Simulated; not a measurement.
Saddle point of CH7ClOSi, singlet (CH₆OSi ([CH3][O][SiH3]) + HCl → SiH₃Cl ([SiH3][Cl]) + CH₄O ([CH3][OH]); bonds formed: Si1–Cl8, O2–H7; bonds broken: Si1–O2, H7–Cl8), PBE0-D4/def2-TZVP structure:

```xyz
11
angstrom
Si -0.9610 0.2705 0.9340
O 0.6351 0.1156 0.0280
C 0.8923 -0.8207 -1.0274
H -0.9120 0.5377 2.3841
H -2.1500 0.6617 0.1484
H -1.0429 -1.2365 0.8896
H 0.8365 1.0868 -0.1442
Cl -0.1588 2.5482 0.6051
H 1.9704 -0.9227 -1.1367
H 0.4517 -1.7677 -0.7247
H 0.4388 -0.4730 -1.9560
```

Energies are electronic, without zero-point energy. Barriers and step energies count from the start structure reached by relaxing down the imaginary mode; all methods use the PBE0-D4 structures, on which another method's saddle can fall below an end. Computed with an electronic-structure code (basis: def2-TZVPP, with def2-QZVPP for the basis limit); correlated methods freeze the cores. B3LYP uses VWN-RPA correlation. Extrapolation: Hartree–Fock as exp(−7.88 √X), correlation as X^−2.97.

```csv
method,barrier (kJ/mol),step energy (kJ/mol)
SPW92,44.8,9.6
PBE-D4,64.6,-0.5
BLYP-D4,80.8,8.1
r2SCAN-D4,70.8,2.0
B97M-V,79.1,1.1
PBE0-D4,68.9,-1.3
B3LYP-D4,82.7,6.9
r2SCAN0-D4,72.5,0.7
BHLYP-D4,?,5.9
CAM-B3LYP-D4,?,10.2
wB97X-V,79.2,1.1
wB97M-V,73.3,-0.8
B2PLYP,86.3,7.9
PBE-QIDH,75.2,1.9
RPA on PBE,91.3,7.3
HF,112.2,3.3
MP2,?,7.1
CCSD,91.3,5.9
CCSD(T),86.4,6.4
```

Q: Fill in the withheld barriers. (To be estimated.)

A: Computed: CAM-B3LYP-D4 84.7; BHLYP-D4 87.2; MP2 82.6 kJ/mol. Each is the energy of the saddle less that of the start structure, by the same method.

For comparison, the barrier by CCSD(T) at an estimated basis limit (MP2 extrapolated from triple and quadruple zeta, plus CCSD(T) − MP2 in triple zeta) is 78.8 kJ/mol.

No T1 diagnostic of these runs exceeds 0.011.

Hydrogen chloride, the by-product of chloride precursors, can attack films and sites by steps of this kind.

Labels in which every atom is bracketed show which atoms are joined, not bond orders.

For scale, one of the runs: CCSD(T)/def2-TZVPP, 244 basis functions (an equivalent command: `dft run in.yaml --threads 4`). The run took 27 s on 4 CPU threads (shared host), with 4.7 GiB of host memory at its peak.
